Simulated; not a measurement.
An input meant for `CCCCCCCCCCCC[Si](C)(C)Cl` (charge 0, singlet).

```yaml
crystal:
  periodic: [false, false, false]
  atoms:
    - {symbol: C, position_ang: [7.353390, 0.888131, 0.384643]}
    - {symbol: C, position_ang: [6.214622, -0.129574, 0.292384]}
    - {symbol: C, position_ang: [4.951886, 0.422257, -0.378295]}
    - {symbol: C, position_ang: [3.806053, -0.591603, -0.466162]}
    - {symbol: C, position_ang: [2.561628, -0.092804, -1.216281]}
    - {symbol: C, position_ang: [1.887536, 1.156261, -0.624151]}
    - {symbol: C, position_ang: [1.455737, 1.034114, 0.846830]}
    - {symbol: C, position_ang: [0.506415, -0.131718, 1.161519]}
    - {symbol: C, position_ang: [-0.821723, -0.099517, 0.396973]}
    - {symbol: C, position_ang: [-1.784441, -1.219494, 0.805093]}
    - {symbol: C, position_ang: [-3.102779, -1.257498, 0.016789]}
    - {symbol: C, position_ang: [-4.003981, -0.028170, 0.216134]}
    - {symbol: Si, position_ang: [-5.667779, -0.093766, -0.675953]}
    - {symbol: C, position_ang: [-6.647739, 1.489019, -0.396322]}
    - {symbol: C, position_ang: [-6.665468, -1.615445, -0.189866]}
    - {symbol: Cl, position_ang: [-5.265465, -0.242165, -2.743621]}
    - {symbol: H, position_ang: [8.252173, 0.459599, 0.873219]}
    - {symbol: H, position_ang: [7.049121, 1.781808, 0.969655]}
    - {symbol: H, position_ang: [7.658239, 1.244088, -0.622217]}
    - {symbol: H, position_ang: [5.954690, -0.494147, 1.311792]}
    - {symbol: H, position_ang: [6.560277, -1.029128, -0.265210]}
    - {symbol: H, position_ang: [4.616493, 1.326909, 0.177113]}
    - {symbol: H, position_ang: [5.205667, 0.779634, -1.403176]}
    - {symbol: H, position_ang: [3.525920, -0.914175, 0.562137]}
    - {symbol: H, position_ang: [4.178660, -1.511626, -0.969115]}
    - {symbol: H, position_ang: [2.840773, 0.125040, -2.271253]}
    - {symbol: H, position_ang: [1.821597, -0.921281, -1.273082]}
    - {symbol: H, position_ang: [2.570320, 2.028460, -0.719321]}
    - {symbol: D, position_ang: [1.005260, 1.410482, -1.250999]}
    - {symbol: H, position_ang: [0.968171, 1.987196, 1.151075]}
    - {symbol: H, position_ang: [2.357406, 0.945531, 1.492105]}
    - {symbol: H, position_ang: [0.291714, -0.130992, 2.253448]}
    - {symbol: H, position_ang: [1.016949, -1.101531, 0.965171]}
    - {symbol: H, position_ang: [-0.633640, -0.171119, -0.697852]}
    - {symbol: H, position_ang: [-1.303264, 0.891933, 0.554498]}
    - {symbol: H, position_ang: [-2.010346, -1.132113, 1.893040]}
    - {symbol: H, position_ang: [-1.266858, -2.197501, 0.684391]}
    - {symbol: H, position_ang: [-3.661719, -2.174541, 0.306002]}
    - {symbol: H, position_ang: [-2.882993, -1.370734, -1.068216]}
    - {symbol: H, position_ang: [-3.489448, 0.899449, -0.117677]}
    - {symbol: H, position_ang: [-4.222697, 0.119324, 1.300123]}
    - {symbol: H, position_ang: [-7.600126, 1.470996, -0.963513]}
    - {symbol: H, position_ang: [-6.887886, 1.609328, 0.681223]}
    - {symbol: H, position_ang: [-6.068472, 2.375897, -0.723428]}
    - {symbol: H, position_ang: [-7.631875, -1.642507, -0.732384]}
    - {symbol: H, position_ang: [-6.113252, -2.546735, -0.427251]}
    - {symbol: H, position_ang: [-6.878740, -1.605563, 0.899978]}
basis:
  gaussian: {orbitals: def2-mTZVP, fitting: {mean_field: def2-universal-jkfit}, final_grid: {core_spheres: 20, valence_spheres: 16, degree: 47}}
hamiltonian: {xc: {name: B3LYP}}
scf: {lower_state_search: light}
output: {forces: true}
```

```sh
$ dft run in.yaml --threads 2 --pin off --events-out ev --progress --plain --max-ram 32768MiB --backend cuda --devices 0, --max-vram 18GiB
```

Shortened log:

```
Error: YAML parse error: error: line 32 column 16: `D` is not an element symbol (H … Og, case-exact)
30 |     - {symbol: H, position_ang: [1.821597, -0.921281, -1.273082]}
31 |     - {symbol: H, position_ang: [2.570320, 2.028460, -0.719321]}
32 |     - {symbol: D, position_ang: [1.005260, 1.410482, -1.250999]}
33 |     - {symbol: H, position_ang: [0.968171, 1.987196, 1.151075]}
34 |     - {symbol: H, position_ang: [2.357406, 0.945531, 1.492105]}
```

Q: What is wrong with this run?

A: An element symbol is wrong. The program refused the input.

The calculation behind this (47 atoms in its input) lasted 0.05 s of wall time on one NVIDIA H100 GPU, with 2 threads of AMD EPYC 7R13. The host and GPU were shared, and the program was a development build.
